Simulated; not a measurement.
CH7AlOSSi can be A, `C[S][Al]([OH])[SiH3]`, or B, `C[Si](O)([AlH2])S`.

Gas-phase electronic energies from the program, PBE0-D4/def2-TZVP geometries. CCSD(T)/CBS adds triple-zeta CCSD(T) − MP2 to the extrapolated MP2 energy (def2 sets, frozen cores). Functionals use def2-TZVPP. B3LYP here is the variant with VWN-RPA as its local correlation; programs differ in this. Each species was taken in one conformer, which may not be the lowest. Close contacts that the SMILES don't draw, and that count in the energies: S···Al 2.50 Å in `C[Si](O)([AlH2])S`.

Q: Which is lower in electronic energy at CCSD(T)/CBS, and by how much? (Best estimate.)

A: the program gave: A, by 42.1 kJ/mol.

Q: Give E(B) − E(A) in kJ/mol with CCSD/def2-TZVPP, B3LYP, HF/def2-TZVPP, CCSD(T)/def2-TZVPP, ωB97M-V, MP2/def2-TZVPP, r2SCAN-D4. (Estimate.)

A: Computed: CCSD/def2-TZVPP 46.0, B3LYP 47.9, HF/def2-TZVPP 61.5, CCSD(T)/def2-TZVPP 42.6, ωB97M-V 30.7, MP2/def2-TZVPP 40.1, r2SCAN-D4 31.8. None reverses the order clearly.

Largest T1 diagnostic: 0.013.

In def2-TZVPP, CCSD(T) changes the Hartree–Fock value by −18.9 kJ/mol (the triples alone add −3.4 kJ/mol) and MP2 changes it by −21.3 kJ/mol. The D4 term adds −6.6 kJ/mol with B3LYP and −3.2 kJ/mol with PBE0; it sums over pairs of atoms, weighted by their polarisabilities, and B3LYP, whose exchange is more repulsive, gets the larger term.

Wall-clock times of runs on species here (12 atoms): PBE0-D4/def2-TZVPP single point (2 runs), 3.9 to 4.8 s each; B97M-V/def2-TZVPP single point, 14 s; PBE0-D4/def2-TZVP relaxation (2 runs), 25 to 53 s each; PBE0-D4/def2-TZVP vibrational analysis, 3.7 min. They ran on 4 threads of Arm Neoverse V2 (where recorded). Some hosts were shared, so the times are rough. The program was a development build.
